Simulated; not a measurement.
Q: Isoelectronic series with 73 electrons, each ion in its NIST ground configuration. All-electron calculation, scalar-relativistic Kohn-Sham, PBE, spin-polarised, spherical densities, point nucleus; open shells are filled with parallel spins first (spin-orbit coupling, left out, can overturn this in heavy ions). Program: a radial shooting solver on a logarithmic mesh with Libxc functionals. Total energies (hartree) and orbital eigenvalues (hartree) (* marks an orbital that is empty in some or all of the ions):

ion,configuration,E (hartree),6s down*,6s up*,5d down*,5d up,5p down,5p up,4f down
Tl8+,[Xe] 4f14 5d5,-20228.5813,-3.62969,-3.75438,-4.59413,-4.78580,-7.07791,-7.25346,-8.77305
Po11+,[Xe] 4f14 5d5,-22157.4726,-5.65916,-5.79312,-7.25717,-7.47236,-10.22415,-10.42539,-13.15189
Fr14+,[Xe] 4f14 5d5,-24197.8665,-8.02597,-8.16967,-10.34436,-10.58167,-13.81496,-14.03990,-18.16746
Th17+,[Xe] 4f14 5d5,-26353.9812,-10.72614,-10.88003,-13.84029,-14.09888,-17.83882,-18.08622,-23.79648
Cm23+,[Xe] 4f14 5d5,-31033.7797,-17.13498,-17.31062,-22.02544,-22.32528,-27.16818,-27.45831,-36.84007
Es26+,[Xe] 4f14 5d5,-33569.8709,-20.85621,-21.04352,-26.70546,-27.02558,-32.47232,-32.78313,-44.23697
No29+,[Xe] 4f14 5d5,-36246.9324,-24.93527,-25.13489,-31.77368,-32.11401,-38.20475,-38.53599,-52.20917
Db32+,[Xe] 4f14 5d5,-39074.5061,-29.38595,-29.59864,-37.22880,-37.58934,-44.36845,-44.71995,-60.75219
Hs35+,[Xe] 4f14 5d5,-42064.2442,-34.22571,-34.45236,-43.07013,-43.45096,-50.96721,-51.33887,-69.86231

Estimate the row of Np20+ ([Xe] 4f14 5d5).

A: E (hartree) -28630.7161; 6s down* -13.76089; 6s up* -13.92540; 5d down* -17.73586; 5d up -18.01523; 5p down -22.29048; 5p up -22.55952; 4f down -30.02409.

Cost: 10 timed runs behind this took 0.38 to 6 s of wall time each (median 0.41 s), on one thread of Arm Neoverse N1. The hosts were shared with other jobs, which can slow a run.
